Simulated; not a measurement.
Harmonic frequencies (cm⁻¹) at PBE0-D4/def2-TZVP from the program: 109, 199, 263, 283, 461, 528, 628, 682, 698, 738, 983, 1088, 1171, 1184, 1345, 2208, 3108, 3603.

Q: Which molecule is it?
A. `[NH2][GeH2][OH]`
B. `[BH2][SnH2][NH2]`
C. `BC(=[Se])[SiH2]S`
D. `F[C@@H]1[NH][Ge@@H]1[F]`

A: D.

Wall times of runs on species here: PBE0-D4/def2-TZVP vibrational analysis (4 runs), 89 s to 3 min each. They ran on 2 to 4 threads of Arm Neoverse V1 or Arm Neoverse V2. Shared hosts; development build.
